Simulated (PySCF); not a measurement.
H6BN, charge +1, doublet, geometry from GFN2-xTB (a state made from the parent by changing its charge; the spin is typed, not shown lowest); B3LYP/6-31G, IEF-PCM(dimethylsulfoxide) (PySCF).

Here is a job for PySCF.
```python
from pyscf import gto, scf, dft, solvent

mol = gto.Mole()
mol.atom = '''
    B    -0.85051203    0.06525178   -0.06216762
    N     0.70357850   -0.08009044    0.02427321
    H    -1.30954677   -0.64628740   -0.87230335
    H    -1.20459559    1.22132277   -0.09425435
    H    -1.37603601    0.05512166    1.02715637
    H     0.95331946   -1.04940407    0.24390669
    H     1.13826137    0.52765231    0.72274386
    H     1.12610821    0.12596886   -0.88632359
'''
mol.basis = '6-31g'
mol.charge = 1
mol.spin = 1
mol.verbose = 4
mol.build()

mf = dft.UKS(mol)
mf.xc = 'b3lyp'
mf = mf.PCM()
mf.with_solvent.method = 'IEF-PCM'
mf.with_solvent.eps = 46.826
mf.with_solvent.vdw_scale = 1.4
mf.kernel()
mf.analyze()
```

What the program printed (banner, timings and long lists left out):

```
PySCF version 2.14.0

[INPUT] verbose = 4
[INPUT] num. atoms = 8
[INPUT] num. electrons = 17
[INPUT] charge = 1
[INPUT] spin (= nelec alpha-beta = 2S) = 1
[INPUT] symmetry False subgroup None
[INPUT] Mole.unit = angstrom
[INPUT] Symbol           X                Y                Z      unit          X                Y                Z       unit  Magmom
[...]
nuclear repulsion = 41.3728110634416
number of shells = 22
number of NR pGTOs = 68
number of NR cGTOs = 30
basis = 6-31g
ecp = {}

******** <class 'pyscf.solvent._attach_solvent.PCMUKS'> ********
method = PCMUKS
initial guess = minao
damping factor = 0
level_shift factor = 0
DIIS = <class 'pyscf.scf.diis.CDIIS'>
diis_start_cycle = 1
diis_space = 8
diis_damp = 0
SCF conv_tol = 1e-09
SCF conv_tol_grad = None
SCF max_cycles = 50
direct_scf = True
direct_scf_tol = 1e-13
number electrons alpha = 9  beta = 8
XC library pyscf.dft.libxc version 7.1.2
    S. Lehtola, C. Steigemann, M. J. T. Oliveira, and M. A. L. Marques,  SoftwareX 7, 1–5 (2018)
XC functionals = b3lyp
    P. J. Stephens, F. J. Devlin, C. F. Chabalowski, and M. J. Frisch,  J. Phys. Chem. 98, 11623 (1994)
radial grids:
    Treutler-Ahlrichs [JCP 102, 346 (1995); DOI:10.1063/1.469408] (M4) radial grids

becke partition: Becke, JCP 88, 2547 (1988); DOI:10.1063/1.454033
pruning grids: <function nwchem_prune>
grids dens level: 3
symmetrized grids: False
atomic radii adjust function: <function treutler_atomic_radii_adjust>
small_rho_cutoff = 0
******** <class 'pyscf.solvent.pcm.PCM'> (In testing) ********

WARN: PCM is an experimental feature. It is still in testing.
Features and APIs may be changed in the future.

lebedev_order = 29 (302 grids per sphere)
eps = 46.826
frozen = False
Set gradient conv threshold to 3.16228e-05
tot grids = 86800
PCM E_diel = -5.0575053870399e-05
Solvent Energy = -5.0575053870399e-05
init E= -83.1421409029744

PCM E_diel = -0.101614576958969
Solvent Energy = -0.101614576958969
cycle= 1 E= -82.9325802163886  delta_E= 0.21  |g|= 0.111  |ddm|= 1.47
PCM E_diel = -0.0987219300074552
Solvent Energy = -0.0987219300074552
cycle= 2 E= -82.942012359081  delta_E= -0.00943  |g|= 0.037  |ddm|= 0.215
PCM E_diel = -0.098955198961833
Solvent Energy = -0.098955198961833
cycle= 3 E= -82.9427521235014  delta_E= -0.00074  |g|= 0.0185  |ddm|= 0.0538
PCM E_diel = -0.0990308109797065
Solvent Energy = -0.0990308109797065
cycle= 4 E= -82.9429127699828  delta_E= -0.000161  |g|= 0.00638  |ddm|= 0.0174
PCM E_diel = -0.0989939565164276
Solvent Energy = -0.0989939565164276
cycle= 5 E= -82.9429308261425  delta_E= -1.81e-05  |g|= 0.00186  |ddm|= 0.00563
PCM E_diel = -0.0989923518830627
Solvent Energy = -0.0989923518830627
cycle= 6 E= -82.9429329902914  delta_E= -2.16e-06  |g|= 0.000212  |ddm|= 0.00203
PCM E_diel = -0.0989931154641858
Solvent Energy = -0.0989931154641858
cycle= 7 E= -82.9429330278708  delta_E= -3.76e-08  |g|= 2.26e-05  |ddm|= 0.000364
PCM E_diel = -0.0989931738886003
Solvent Energy = -0.0989931738886003
cycle= 8 E= -82.9429330286586  delta_E= -7.88e-10  |g|= 4.43e-06  |ddm|= 5.97e-05
PCM E_diel = -0.0989931787907668
Solvent Energy = -0.0989931787907668
Extra cycle  E= -82.9429330286831  delta_E= -2.46e-11  |g|= 1.63e-06  |ddm|= 8.1e-06
converged SCF energy = -82.9429330286831  <S^2> = 0.75284302  2S+1 = 2.002841
**** SCF Summaries ****
Total Energy =                         -82.942933028683143
Nuclear Repulsion Energy =              41.372811063441603
One-electron Energy =                 -187.287438255971722
Two-electron Energy =                   63.070687342637733
Two-electron Coulomb Energy =           75.994695599136094
DFT Exchange-Correlation Energy =      -12.924008256498361
**** MO energy ****
                             alpha | beta                alpha | beta
[...]
To work with the spin densities directly, `use mulliken_meta_spin()` only printing them here.

 ** Mulliken spin pop alpha/beta on meta-lowdin orthogonal AOs **
 ** Mulliken Spin Density (per AO)  **
spin_pop of  0 B 1s       -0.00001
spin_pop of  0 B 2s       -0.00240
spin_pop of  0 B 3s        0.00046
spin_pop of  0 B 2px       0.00325
spin_pop of  0 B 2py       0.22276
spin_pop of  0 B 2pz       0.20776
spin_pop of  0 B 3px       0.00058
spin_pop of  0 B 3py       0.00416
spin_pop of  0 B 3pz       0.00374
spin_pop of  1 N 1s       -0.00000
spin_pop of  1 N 2s       -0.00168
spin_pop of  1 N 3s        0.00004
spin_pop of  1 N 2px      -0.00655
spin_pop of  1 N 2py       0.00413
spin_pop of  1 N 2pz       0.00394
spin_pop of  1 N 3px       0.00013
spin_pop of  1 N 3py       0.00010
spin_pop of  1 N 3pz       0.00008
spin_pop of  2 H 1s       -0.01418
spin_pop of  2 H 2s        0.00044
spin_pop of  3 H 1s        0.27430
spin_pop of  3 H 2s        0.00216
spin_pop of  4 H 1s        0.27425
spin_pop of  4 H 2s        0.00215
spin_pop of  5 H 1s        0.01011
spin_pop of  5 H 2s        0.00020
spin_pop of  6 H 1s       -0.00022
spin_pop of  6 H 2s        0.00002
spin_pop of  7 H 1s        0.01010
spin_pop of  7 H 2s        0.00020
 ** Mulliken Spin Density (per atom)  **
spin density of  0 B =      0.44029
spin density of  1 N =      0.00019
spin density of  2 H =     -0.01374
spin density of  3 H =      0.27645
spin density of  4 H =      0.27640
spin density of  5 H =      0.01030
spin density of  6 H =     -0.00020
spin density of  7 H =      0.01030
 ** Mulliken pop alpha/beta on meta-lowdin orthogonal AOs **
 ** Mulliken pop       alpha | beta **
[...]
In total             9.00000 | 8.00000
 ** Mulliken atomic charges   ( Nelec_alpha | Nelec_beta ) **
charge of  0B =     -0.16878  (     2.80454      2.36424 )
charge of  1N =     -0.25108  (     3.62563      3.62545 )
charge of  2H =      0.05832  (     0.46397      0.47771 )
charge of  3H =      0.21800  (     0.52923      0.25277 )
charge of  4H =      0.21793  (     0.52923      0.25283 )
charge of  5H =      0.31216  (     0.34907      0.33877 )
charge of  6H =      0.30129  (     0.34925      0.34946 )
charge of  7H =      0.31216  (     0.34907      0.33877 )

WARN: System has nonzero charge 1; the dipole moment is origin-dependent.
Location of origin: [0. 0. 0.]

Dipole moment(X, Y, Z, Debye):  2.21468,  0.52719,  0.88635
```
